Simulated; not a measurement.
`C[CH](C)[GeH3]` + `OC(F)(F)F` → `FC(F)(F)[O][GeH3]` + `CCC`  (ligand exchange at a Ge–C bond)

Program: an electronic-structure code. Geometries: PBE0-D4/def2-TZVP. ΔE: electronic, gas phase. CBS: MP2 limit from def2 TZ/QZ plus the TZ coupled-cluster correction, frozen cores. DFT in def2-TZVPP. For Ge outer-core shells are correlated without core-valence functions, which leaves a few kJ/mol of doubt a bond. Scalar relativity is left out up to krypton. Each species was taken in one conformer, which may not be the lowest.

`C[CH](C)[GeH3]`:

```xyz
14

C    -0.958   -1.140   -0.359
C     0.168   -0.118   -0.428
C     1.374   -0.552    0.394
Ge   -0.463    1.658    0.139
H    -1.813   -0.853   -0.977
H    -0.615   -2.122   -0.702
H    -1.318   -1.263    0.668
H     0.477   -0.002   -1.474
H     1.116   -0.649    1.453
H     2.201    0.157    0.318
H     1.741   -1.528    0.060
H     0.668    2.699    0.032
H    -0.931    1.593    1.607
H    -1.647    2.121   -0.732
```

`OC(F)(F)F`:

```xyz
6

O    -0.172   -1.069   -0.130
C     0.140    0.235   -0.125
F    -0.947    1.016   -0.185
F     0.899    0.489   -1.174
F     0.806    0.593    0.981
H    -0.727   -1.263    0.633
```

`FC(F)(F)[O][GeH3]`:

```xyz
9

F     0.641   -0.001   -2.462
C     0.169    0.365   -1.275
F     0.995    1.316   -0.785
F    -1.013    0.972   -1.482
O     0.071   -0.681   -0.477
Ge   -0.172   -0.505    1.317
H     1.193   -0.180    1.927
H    -1.202    0.606    1.540
H    -0.682   -1.892    1.697
```

`CCC`:

```xyz
11

C     0.799   -0.830   -0.570
C    -0.540   -0.216   -0.197
C    -0.398    0.990    0.716
H     1.340   -1.161    0.321
H     1.433   -0.105   -1.088
H     0.678   -1.695   -1.226
H    -1.074    0.076   -1.108
H    -1.166   -0.972    0.290
H    -1.370    1.418    0.973
H     0.196    1.775    0.240
H     0.104    0.720    1.649
```

```
          level  ΔE (kJ/mol)
      r2SCAN-D4        -57.0
   MP2/def2-SVP        -57.1
CCSD/def2-TZVPP        -55.9
 MP2/def2-QZVPP        -50.1
```

Problem. What does CCSD(T)/CBS give? (Best estimate.)

Solution. Computed: -50.3 kJ/mol. The listed levels differ from it by -6.7, -6.8, -5.6, 0.2 kJ/mol.

Problem. What do rigid-rotor, harmonic-oscillator terms from PBE0-D4/def2-TZVP frequencies (298.15 K, 1 bar) make of the CCSD(T)/CBS value? (Estimate.)

Solution. The calculation gave: ΔZPE = +1.2 kJ/mol, ΔH = -48.9 kJ/mol, ΔS = 0 J/(mol·K), ΔG = -49.0 kJ/mol. Modes under 50 cm⁻¹ make the entropy rough.

Largest T1 diagnostic among the species: 0.012.

The D4 term adds +5.0 kJ/mol with B3LYP and +2.8 kJ/mol with PBE0; it sums over pairs of atoms, weighted by their polarisabilities, and B3LYP, whose exchange is more repulsive, gets the larger term. In def2-TZVPP, CCSD(T) changes the Hartree–Fock value by +25.1 kJ/mol (the triples alone add +2.5 kJ/mol) and MP2 changes it by +27.3 kJ/mol. Leaving LDA and LC-ωPBE aside and taking each functional with its dispersion term where it has one, the values, not all of them listed here, spread over 15.7 kJ/mol, from BHLYP-D4 to revPBE-D4. LDA lies +9.6 kJ/mol from PBE without D4.

B3LYP here is the variant with VWN-RPA as its local correlation; programs differ in this.

CCSD(T)/CBS has its own doubt, a few kJ/mol and more with outer-core shells, so smaller differences from it don't rank the levels.

Wall times of runs on species here (6 to 14 atoms): revPBE-D4/def2-TZVPP single point (4 runs), 1.3 to 6 s each; PBE0-D4/def2-TZVPP single point (4 runs), 1.6 to 10 s each; r2SCAN-D4/def2-TZVPP single point (4 runs), 2.7 to 12 s each; CCSD(T)/def2-SVP single point (4 runs), 2.2 to 29 s each; PBE0-D4/def2-TZVP relaxation (4 runs), 12 to 56 s each; PBE0-D4/def2-TZVP vibrational analysis (4 runs), 60 s to 12 min each. They ran on 2 to 4 threads of Arm Neoverse V1 (where recorded). Some hosts were shared with other jobs. The program was a development build.
